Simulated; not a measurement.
Basis sets compared for cis-[CrBr2(acac)2]2- (C10H14Br2CrO4²⁻). Charge -2, multiplicity 5. Geometry PBE-D4/def2-SVP. The program on 2 threads of AMD EPYC 7R13 on a shared host and a share (18 GiB) of an NVIDIA H100 80GB HBM3; times are rough, and most runs start from earlier orbitals.

Cartesian coordinates in Å:
```
Cr -1.271 0.790 0.558
Br -0.949 0.902 3.122
Br -3.559 1.969 0.563
O 0.534 -0.168 0.428
C 0.822 -1.274 1.016
C 2.288 -1.425 1.396
C -0.101 -2.272 1.395
C -1.508 -2.113 1.250
C -2.438 -3.077 1.977
O -2.072 -1.151 0.631
H 2.554 -2.454 1.720
H 2.936 -1.125 0.543
H 2.506 -0.719 2.230
H 0.276 -3.144 1.956
H -1.935 -4.013 2.305
H -3.309 -3.329 1.335
H -2.841 -2.558 2.877
O -0.215 2.565 0.191
C 0.693 2.592 -0.704
C 1.947 3.393 -0.365
C 0.631 1.893 -1.941
C -0.386 0.957 -2.241
C -0.362 0.238 -3.586
O -1.351 0.615 -1.471
H 2.518 2.843 0.418
H 2.613 3.558 -1.239
H 1.666 4.374 0.078
H 1.449 2.028 -2.668
H 0.454 0.586 -4.253
H -1.336 0.376 -4.105
H -0.253 -0.856 -3.417
```

Single mean-field runs in def2-TZVP are fitted with def2-universal-jkfit. A multiply charged anion in the gas phase is held together partly by the finite basis. At PBE-D4/def2-SVP, PBE-D4/def2-TZVP, PBE0-D4/def2-SVP, PBE0-D4/def2-TZVP the highest occupied level of the charge -2 quintet lies above zero (up to 4.55 eV). It is a level of α spin, whose loss leaves a quartet; that state wasn't run at this geometry and level. The electron is either unbound and held by the finite basis, or the level is raised by self-interaction error. At PBE-D4/def2-TZVP a triplet of charge -2 lies 0.36 eV below the quintet, each at its own geometry. That triplet is doubtful there (⟨S²⟩ 2.47, where a pure state has 2.00).

```json
{"level": "PBE-D4/def2-SVP", "functions": "361", "energy (Eh)": "-6880.3476", "HOMO (eV)": "4.55", "LUMO (eV)": "4.91", "wall time": "11 s"}
{"level": "PBE0-D4/def2-SVP", "functions": "361", "energy (Eh)": "-6880.5678", "HOMO (eV)": "3.62", "LUMO (eV)": "5.66", "wall time": "15 s"}
```

Problem. Estimate the rows for PBE-D4/def2-TZVP (with forces), PBE0-D4/def2-TZVP.

Solution. 
```tsv
level	functions	energy (Eh)	HOMO (eV)	LUMO (eV)	wall time
PBE-D4/def2-TZVP (with forces)	659	-6881.9038	4.15	4.49	14 s
PBE0-D4/def2-TZVP	659	-6882.1082	3.37	5.27	22 s
```
